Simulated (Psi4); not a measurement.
BaCl (SMILES [Cl][Ba]), doublet, geometry from GFN2-xTB (such geometries of metal compounds can be far from the true shape) (the spin is typed, not shown lowest) (core potentials on Ba).

Input for Psi4:
```
memory 2 GB

molecule mol {
0 2
  Ba   -0.000000   -0.000000   -0.585540
  Cl    0.000000    0.000000    1.928839
}

set basis def2-tzvp
set reference uks

energy('pbe')
print_variables()
```

Q: What does this run give for the nuclear repulsion energy, number of basis functions, dipole moment, total energy, <S^2>?

A: 
The nuclear repulsion energy comes out as 35.7783 Eh and the number of basis functions comes out as 77. The dipole moment is 3.93 D and the total energy is -485.5959 Eh. The <S^2> is 0.750.

These values belong to the state on which the SCF converged, which isn't shown to be the lowest.
